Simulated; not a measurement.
Results of a calculation; reference values are marked as such.
Dy, 66 electrons, occupied as [Kr] 4d10 4f10 5s2 5p5 6s2 5d1 (not the ground configuration).

Level of theory: Dirac Kohn-Sham, PBEsol, spin-unpolarised, spherical densities, point nucleus; open shells fill j = l - 1/2 first (a radial shooting solver on a logarithmic mesh with Libxc functionals).

Energy parts (eV):
part                      energy
total                 -330983.10
kinetic                363107.20
electron-nucleus      -816173.73
Hartree                129165.23
exchange-correlation    -7081.81

Orbitals (lengths in bohr, moments of r in powers of bohr):
[
 {"orbital": "1s1/2", "occ.": "2", "eigenvalue (eV)": "-53584.07", "<r>": "0.02112"},
 {"orbital": "2s1/2", "occ.": "2", "eigenvalue (eV)": "-8920.626", "<r>": "0.08924"},
 {"orbital": "2p1/2", "occ.": "2", "eigenvalue (eV)": "-8484.457", "<r>": "0.07439"},
 {"orbital": "2p3/2", "occ.": "4", "eigenvalue (eV)": "-7684.657", "<r>": "0.08144"},
 {"orbital": "3s1/2", "occ.": "2", "eigenvalue (eV)": "-1987.180", "<r>": "0.2342"},
 {"orbital": "3p1/2", "occ.": "2", "eigenvalue (eV)": "-1796.954", "<r>": "0.2238"},
 {"orbital": "3p3/2", "occ.": "4", "eigenvalue (eV)": "-1630.883", "<r>": "0.2372"},
 {"orbital": "3d3/2", "occ.": "4", "eigenvalue (eV)": "-1303.888", "<r>": "0.2097"},
 {"orbital": "3d5/2", "occ.": "6", "eigenvalue (eV)": "-1267.611", "<r>": "0.2138"},
 {"orbital": "4s1/2", "occ.": "2", "eigenvalue (eV)": "-394.9238", "<r>": "0.5301"},
 {"orbital": "4p1/2", "occ.": "2", "eigenvalue (eV)": "-319.9405", "<r>": "0.5406"},
 {"orbital": "4p3/2", "occ.": "4", "eigenvalue (eV)": "-282.7952", "<r>": "0.5714"},
 {"orbital": "4d3/2", "occ.": "4", "eigenvalue (eV)": "-159.3536", "<r>": "0.6040"},
 {"orbital": "4d5/2", "occ.": "6", "eigenvalue (eV)": "-152.6325", "<r>": "0.6150"},
 {"orbital": "5s1/2", "occ.": "2", "eigenvalue (eV)": "-51.4883", "<r>": "1.294"},
 {"orbital": "5p1/2", "occ.": "2", "eigenvalue (eV)": "-31.1130", "<r>": "1.457"},
 {"orbital": "5p3/2", "occ.": "3", "eigenvalue (eV)": "-26.2736", "<r>": "1.561"},
 {"orbital": "4f5/2", "occ.": "6", "eigenvalue (eV)": "-6.2982", "<r>": "0.8530"},
 {"orbital": "4f7/2", "occ.": "4", "eigenvalue (eV)": "-5.4126", "<r>": "0.8712"},
 {"orbital": "6s1/2", "occ.": "2", "eigenvalue (eV)": "-4.2745", "<r>": "3.888"},
 {"orbital": "5d3/2", "occ.": "1", "eigenvalue (eV)": "-2.3832", "<r>": "2.848"},
 {"orbital": "5d5/2", "occ.": "0", "eigenvalue (eV)": "-2.1181", "<r>": "2.968"}
]

The highest occupied level is 5d3/2 at -2.383 eV. The density falls to 0.001 e/bohr^3 at r = 5.20 bohr.

The run behind this took 0.23 s on one thread (processor not recorded).
